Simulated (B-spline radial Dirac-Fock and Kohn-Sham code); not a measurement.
**At²⁶⁺: eigenvalues, ΔSCF and the reference**

System: At²⁶⁺, configuration [Kr] 4d10 4f13.

The density-functional columns are spherical, spin-unpolarised Dirac-Kohn-Sham results without Breit or QED terms: −ε is minus the orbital energy of the initial state and ΔSCF the difference of two total energies. The reference in the last column comes from multi-electron Dirac-Fock with separately optimised hole states, Breit and Lamb-shift corrections added in first order. All numbers are from a radial finite-basis atomic code, in eV; a selection of levels is shown. The Kohn-Sham columns are given as differences from the reference. For the 1s level of heavy atoms much of the gap between ΔSCF and the reference is the Breit and QED part, -558.4 eV here; for other levels the error of the functional can be larger.

| level | LDA −ε − DF | LDA ΔSCF − DF | Dirac-Fock |
| --- | --- | --- | --- |
| K (1s) | -143.8 | +550.5 | 96482.1 |
| L1 (2s) | -190.9 | -48.1 | 18235.7 |
| L2 (2p1/2) | -129.6 | +52.1 | 17527.8 |
| L3 (2p3/2) | -156.7 | -6.6 | 14955.6 |
| M1 (3s) | -114.3 | -62.4 | 5048.0 |
| M2 (3p1/2) | -93.1 | -37.9 | 4731.1 |
| M3 (3p3/2) | -93.3 | -43.4 | 4143.7 |
| M4 (3d3/2) | -70.6 | -12.8 | 3634.9 |
| M5 (3d5/2) | -72.8 | -16.8 | 3513.2 |
| N1 (4s) | -64.6 | -36.1 | 1743.1 |
| N2 (4p1/2) | -55.6 | -27.1 | 1603.4 |
| N3 (4p3/2) | -55.0 | -28.1 | 1451.3 |
| N4 (4d3/2) | -41.7 | -14.8 | 1224.2 |
| N5 (4d5/2) | -41.7 | -15.3 | 1195.3 |
| N6,7 (4f) | -25.8 | +1.1 | 896.2 |

Values without a named source are computed, but for edge energies of neutral atoms, which are taken from tables.
